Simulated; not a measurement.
Basis-set series for CH6BClSi, SMILES `B[SiH2]CCl`. Total charge 0; spin multiplicity 1. Geometry: relaxed with PBE0-D4/def2-TZVP. It is one conformer, not always the lowest.

| functional | basis | functions | energy (Eh) | HOMO (eV) | LUMO (eV) |
| --- | --- | --- | --- | --- | --- |
| PBE0-D4 | def2-TZVPP | 230 | -815.90513 | -7.75 | -0.97 |
| PBE0-D4 | def2-QZVPP | 434 | -815.93233 | -7.77 | -1.06 |
| ωB97M-V | def2-TZVPP | 230 | -816.16848 | -9.92 | 0.90 |
| ωB97M-V | def2-QZVPP | 434 | -816.19411 | -9.93 | 0.66 |

Task: Give the rows for def2-SVP. (Best estimate.)

Result: the program gave:
```tsv
functional	basis	functions	energy (Eh)	HOMO (eV)	LUMO (eV)
PBE0-D4	def2-SVP	94	-815.57045	-7.75	-0.62
ωB97M-V	def2-SVP	94	-815.82970	-9.88	1.43
```

Positive LUMOs are unbound and depend on the basis.

Wall-clock times of runs on this molecule (10 atoms): PBE0-D4/def2-SVP single point, 1.3 s; PBE0-D4/def2-TZVP vibrational analysis, 2.9 min. They ran on 2 threads of Arm Neoverse V2. The hosts were shared, so the times are rough. The program was a development build.
